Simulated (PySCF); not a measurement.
# `InChI=1S/C6H6BFO2/c8-6-3-1-5(2-4-6)7(9)10/h1-4,9-10H`

Geometry (Å), atoms numbered from 1 in this order:
```xyz
16

O    -2.4476    1.2544   -0.1437
B    -1.8420    0.0524    0.0898
O    -2.5184   -1.1022    0.3642
C    -0.2819   -0.0048    0.0401
C     0.4058   -1.2054    0.2748
C     1.7954   -1.2669    0.2341
C     2.5051   -0.1047   -0.0469
F     3.8359   -0.1522   -0.0887
C     1.8644    1.1059   -0.2863
C     0.4741    1.1439   -0.2402
H    -3.4076    1.2500   -0.1056
H    -3.4760   -1.0273    0.3861
H    -0.1660   -2.1105    0.4944
H     2.3407   -2.1950    0.4153
H     2.4622    1.9931   -0.5033
H    -0.0440    2.0880   -0.4258
```

Method: quadratic response CAM-B3LYP/aug-cc-pVDZ first hyperpolarisability, Taylor convention, gas phase in PySCF 2.14.0. Geometry: PBE0-D3(BJ)/def2-SVP.

Q: Give the tensor of the second harmonic β(−2ω;ω,ω) at 1064 nm in the axes of these coordinates.

A: In au, Taylor convention; rows are the first index (the induced dipole):
```csv
,xx,yy,zz,xy,xz,yz
x,+508.9,-68.2,+9.9,-22.1,-14.2,+18.5
y,-22.0,+7.2,-1.4,-63.2,+17.2,+0.8
z,-14.3,+1.0,-0.8,+17.2,+9.4,-1.4
```
Norm of βᵢ = ⅓ Σⱼ (βᵢⱼⱼ + βⱼᵢⱼ + βⱼⱼᵢ): 454.2 au, hyper-Rayleigh value 204.7 au.

Run time: the PySCF run behind this (16 atoms in its input) needed 45 s on one thread of AMD EPYC 9R45, with a peak memory of 1.2 GiB. The host was shared with other jobs, which can slow a run.
